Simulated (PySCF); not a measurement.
Ranking problems on computed properties.

Species are written as SMILES; each is one conformer at its optimised geometry, gas phase, non-relativistic unless stated. Electronic properties by PySCF.

Dipoles, sizes and rotational constants follow the conformer. The torsions of the flexible species, by atom-mapped SMILES:
- `[H]/[N:1]=[CH:2]\[CH:3]1[CH2:4][SiH:5][CH2:6]1`: N1–C2–C3–C4 -123°
- `[CH+:1]=[C:2][C:3]([CH3:4])([CH:5]=[CH2:6])[CH:7]=[CH2:8]`: C2–C3–C5–C6 -125°, C2–C3–C7–C8 87°
- `[CH3:1][C@@H:2]([C:3](=[O:4])[OH:5])[C@@H:6]([F:7])[C:8]([F:9])[F:10]`: C1–C2–C3–O4 119°, C1–C2–C6–F7 66°, C2–C6–C8–F9 -49°, H–O5–C3–C2 180°
- `[NH2:1][Si@@H:2]1[CH:3][CH2:4][CH:5]=[CH:6]1`: H–N1–Si2–C3 49°, H–N1–Si2–C3 -173°
- `[CH2+:1][C:2]=[C:3]([CH3:4])[CH2:5][C:6]#[C:7][CH3:8]`: C2–C3–C5–C6 180°

Problem. Rank by smallest rotational constant, lowest first (GFN2-xTB).
A. `FC1=CC(Cl)=CC[CH]1` [radical]
B. `[CH]1N=CC[SiH2]1` [radical]
C. `C1[SiH]CC1/C=N\[H]` [radical]
D. `[CH+]=[C]C(C)(C=C)C=C` [radical]

Solution. A (0.857 GHz), C (1.493 GHz), D (1.556 GHz), B (2.939 GHz).

Problem. Give the two extremes of that set in cm⁻¹.

Solution. `FC1=CC(Cl)=CC[CH]1` [doublet state]: 0.0286 cm⁻¹; `[CH]1N=CC[SiH2]1` [doublet state]: 0.0980 cm⁻¹.

Problem. Rank by isotropic g value, lowest first (unrestricted B3LYP/pcH-1, mean-field spin–orbit at GFN2-xTB geometries).
A. `N[Si@@H]1[CH]CC=C1` [radical]
B. `[CH2+][C]=C(C)CC#CC` [radical]
C. `FC1=CC(Cl)=CC[CH]1` [radical]
D. `C[C@@H](C(=O)O)[C@@H](F)[C](F)F` [radical]
E. `[CH+]=[C]C(C)(C=C)C=C` [radical]
F. `C1=NC[SiH]C1` [radical]
G. `[C]1=NC[SiH2]C1` [radical]

Solution. C (2.00221), G (2.00232), A (2.00258), E (2.00312), D (2.00364), F (2.00382), B (2.00413).

Run times: 9 timed runs behind this (inputs of 11 to 18 atoms) needed 26 s to 1.7 min of wall time each (median 49 s), on one thread of various AMD EPYC and Arm Neoverse processors. The hosts were shared, so the times are rough.
